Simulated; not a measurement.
Reaction (redistribution): `C[SiH](S)[GaH2]` + `C[SiH](O)[AlH][OH]` → `C[SiH](S)[AlH][OH]` + `C[SiH](O)[GaH2]`

Isolated molecules relaxed with PBE0-D4/def2-TZVP; ΔE leaves out vibrations. CCSD(T)/CBS adds triple-zeta CCSD(T) − MP2 to the extrapolated MP2 energy (def2 sets, frozen cores). Functionals use def2-TZVPP. For Ga outer-core shells are correlated without core-valence functions, which leaves a few kJ/mol of doubt a bond. Scalar relativity is left out up to krypton. Each species was taken in one conformer, which may not be the lowest. Close contacts that the SMILES don't draw, and that count in the energies: Ga···S 2.78 Å in `C[SiH](S)[GaH2]`; Al···S 2.63 Å in `C[SiH](S)[AlH][OH]`.

`C[SiH](S)[GaH2]`:

Z-matrix (Å, degrees):
```
C
Si 1 1.869
H 1 1.092 2 110.9
H 1 1.093 2 109.7 3 -119.1
H 1 1.092 2 111.0 3 121.2
S 2 2.228 1 110.5 3 -62.7
Ga 2 2.353 1 128.5 3 23.7
H 2 1.489 1 110.7 3 -174.5
H 6 1.344 2 94.4 1 45.6
H 7 1.564 2 119.2 1 167.1
H 7 1.570 2 117.2 1 -22.2
```

`C[SiH](O)[AlH][OH]`:

Z-matrix (Å, degrees):
```
C
Si 1 1.874
H 1 1.094 2 109.9
H 1 1.093 2 112.0 3 119.8
H 1 1.093 2 110.5 3 -119.5
O 2 1.665 1 111.5 3 175.2
Al 2 2.469 1 111.9 3 -58.9
H 2 1.491 1 107.7 3 61.9
H 6 0.957 2 117.5 1 81.7
O 7 1.702 2 115.5 1 58.1
H 7 1.597 2 126.4 1 -121.1
H 10 0.956 7 123.4 2 179.4
```

`C[SiH](S)[AlH][OH]`:

Z-matrix (Å, degrees):
```
C
Si 1 1.872
H 1 1.094 2 109.4
H 1 1.092 2 111.1 3 118.9
H 1 1.092 2 111.1 3 -119.6
S 2 2.267 1 109.1 3 176.8
Al 2 2.383 1 130.5 3 -105.3
H 2 1.489 1 110.1 3 68.0
H 6 1.345 2 94.6 1 46.3
O 7 1.703 2 117.1 1 163.3
H 7 1.588 2 120.1 1 -14.7
H 10 0.955 7 122.7 2 161.4
```

`C[SiH](O)[GaH2]`:

Z-matrix (Å, degrees):
```
C
Si 1 1.872
H 1 1.094 2 110.2
H 1 1.094 2 111.3 3 119.2
H 1 1.092 2 111.3 3 -119.8
O 2 1.664 1 111.6 3 -179.9
Ga 2 2.424 1 114.1 3 64.6
H 2 1.498 1 106.9 3 -60.3
H 6 0.959 2 117.6 1 67.4
H 7 1.578 2 121.2 1 30.4
H 7 1.575 2 122.1 1 -150.8
```

```json
{"species": "`C[SiH](S)[GaH2]`", "r2SCAN energy (Eh)": "-2654.82934"}
{"species": "`C[SiH](O)[AlH][OH]`", "r2SCAN energy (Eh)": "-724.74068"}
{"species": "`C[SiH](S)[AlH][OH]`", "r2SCAN energy (Eh)": "-1047.68612"}
{"species": "`C[SiH](O)[GaH2]`", "r2SCAN energy (Eh)": "-2331.88167"}
```

Q: Work out ΔE.

A: ΔE = (-1047.68612) + (-2331.88167) − (-2654.82934) − (-724.74068) = 0.00223 Eh = +5.9 kJ/mol. CCSD(T)/CBS gives +6.1 kJ/mol.

Largest T1 diagnostic among the species: 0.013.

From PBE to PBE0 (25 % exact exchange), in def2-TZVPP and without D4, ΔE moves by −3.8 kJ/mol. In def2-TZVPP, CCSD(T) changes the Hartree–Fock value by +5.6 kJ/mol (the triples alone add +1.3 kJ/mol) and MP2 changes it by +5.4 kJ/mol.

Wall-clock times of runs on species here (11 to 12 atoms): PBE0-D4/def2-TZVPP single point (4 runs), 3.6 to 6.5 s each; PBE0-D4/def2-TZVP relaxation (4 runs), 43 s to 1.9 min each; PBE0-D4/def2-TZVP vibrational analysis (3 runs), 2.4 to 4.6 min each; CCSD(T)/def2-TZVPP single point (4 runs), 2.5 to 12 min each. They ran on 2 to 4 threads of Arm Neoverse V1 or Arm Neoverse V2. The hosts were shared, so the times are rough. The program was a development build.
